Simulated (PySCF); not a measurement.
From one molecule to another.

First species: Ge(NMe2)2H2, C4H14GeN2.
InChI=1S/C4H14GeN2/c1-6(2)5-7(3)4/h5H2,1-4H3

Second species: C8H11BO.
SMILES with atom numbers: `[CH3:1][CH2:2][CH2:3][C:4]#[C:5][C:6]#[C:7][BH:8][O:9][CH3:10]` (hydrogens: H11, H12, H13 on C1; H14, H15 on C2; H16, H17 on C3; H18 on B8; H19, H20, H21 on C10)

Levels: CAM-B3LYP/def2-SVPD for HOMO energy, LUMO energy, HOMO–LUMO gap and static isotropic polarisability; TDDFT CAM-B3LYP/def2-SVPD for lowest singlet excitation; TDA CAM-B3LYP/def2-SVPD for lowest triplet excitation (Tamm–Dancoff). Geometries: PBE0-D3(BJ)/def2-SVP. Each species is one conformer at its optimised geometry, gas phase, non-relativistic unless stated; the electronic structure was computed with PySCF and density fitting.

The conformers computed, where there is a choice (atom-mapped SMILES and torsion angles):
- `[CH3:1][CH2:2][CH2:3][C:4]#[C:5][C:6]#[C:7][BH:8][O:9][CH3:10]`: C1–C2–C3–C4 -179°, C7–B8–O9–C10 180°

```json
{"property": "HOMO energy", "column X": "-7.13 eV", "column Y": "-8.16 eV"}
{"property": "LUMO energy", "column X": "1.02 eV", "column Y": "-0.51 eV"}
{"property": "HOMO–LUMO gap", "column X": "8.15 eV", "column Y": "7.65 eV"}
{"property": "lowest singlet excitation", "column X": "5.33 eV", "column Y": "3.82 eV"}
{"property": "lowest triplet excitation (Tamm–Dancoff)", "column X": "5.19 eV", "column Y": "3.36 eV"}
{"property": "static isotropic polarisability", "column X": "97.7 au", "column Y": "133.5 au"}
```

Problem. Which column belongs to which species?

Solution. Column X is the first species and column Y the second. The first has 21 atoms and 84 electrons, the second 21 and 72.

Problem. How does each property change from the first species to the second?

Solution. HOMO energy -1.03 eV; LUMO energy -1.53 eV; HOMO–LUMO gap -0.50 eV; lowest singlet excitation -1.51 eV; lowest triplet excitation (Tamm–Dancoff) -1.83 eV; static isotropic polarisability +35.8 au.

On the first: In wavenumbers S1 is 43000 cm⁻¹ (1 eV = 8065.54 cm⁻¹). The principal polarisabilities are 90.8, 96.8 and 105.4 au; their mean is the isotropic value. The calculation is non-relativistic and has no spin–orbit coupling, an omission that weighs most on germanium.

On the second: The vertical singlet–triplet gap S1 − T1 is 0.46 eV (TDDFT singlet less Tamm–Dancoff triplet; S1: HOMO→LUMO, weight 0.94; T1: HOMO−1→LUMO, weight 0.81). The 10 singlets span 3.82 to 7.26 eV, and their oscillator strengths add up to 2.22.

Of two timed runs behind this (TDDFT CAM-B3LYP/def2-SVPD; inputs of 21 atoms), the shorter took 58 s of wall time and the longer 6.9 min, on 1 to 2 threads of AMD EPYC 7B13 or Arm Neoverse V1. The hosts were shared, so the times are rough.
